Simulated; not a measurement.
Reactions of `N[SiH](F)[SeH]`.

Computed with an electronic-structure code on PBE0-D4/def2-TZVP structures; ΔE is electronic, products minus reactants. CCSD(T)/CBS is the MP2 limit (def2-TZVPP, def2-QZVPP) plus CCSD(T) − MP2 in def2-TZVPP, frozen cores. This one scheme is used for every species. DFT in def2-TZVPP. For Br, Ga, Se outer-core shells are correlated without core-valence functions, which leaves a few kJ/mol of doubt a bond. Scalar relativity is left out up to krypton. One conformer a species, not always the lowest.

```tsv
reaction	CCSD/CBS(def2) (kJ/mol)	r2SCAN-D4 (kJ/mol)	PBE0-D4 (kJ/mol)
`N[SiH](F)[SeH]` → `N[Si]F` + H₂Se	197	208	204
`N[SiH](F)[SeH]` + `N[SiH](N)Cl` → `N[Si@H](F)N[Si@@H](N)Cl` + H₂Se	-16	-13	-10
`N[SiH](F)[SeH]` + H₂ → `F[SiH2][SeH]` + NH₃	45	51	45
`N[SiH](F)[SeH]` + `C#CN` → `NC#C[SeH]` + `N[SiH2]F`	103	95	94
`N[SiH](F)[SeH]` + `N[SiH2]N` → `N[SiH2]N[SiH](N)F` + H₂Se	-21	-21	-18
`N[SiH](F)[SeH]` + HBr → `N[SiH]([SeH])Br` + H–F	43	46	35
`N[SiH](F)[SeH]` + H₂O → `N[SiH](O)F` + H₂Se	-53	-55	-45
`N[SiH](F)[SeH]` + H₂ → `N[SiH2][SeH]` + H–F	126	135	120
`N[SiH](F)[SeH]` + `[CH3][GaH][CH3]` → `[CH3][Ga]([CH3])[SeH]` + `N[SiH2]F`	-64	-61	-61
`N[SiH](F)[SeH]` + `[SiH3]C=S` → `S=C[SiH2][SeH]` + `N[SiH2]F`	-2	-1	-2
```

Question: Give the CCSD(T)/CBS values in the same order. (Best estimate.)

Answer: The calculation gave: 198, -15, 48, 102, -21, 40, -51, 127, -65, -3 kJ/mol.

Largest T1 diagnostic: 0.015, for `[SiH3]C=S`.

Wall-clock times of runs on species here (2 to 14 atoms): PBE0-D4/def2-TZVPP single point (23 runs), 0.05 to 8.1 s each on 2 to 4 threads, plus one NVIDIA H100 GPU for 2 of the runs; PBE0-D4/def2-TZVP vibrational analysis (20 runs), 0.15 s to 3.7 min each on 2 to 4 threads. They ran on various AMD EPYC and Arm Neoverse processors (where recorded). Some hosts and some GPUs were shared, and the program was a development build.
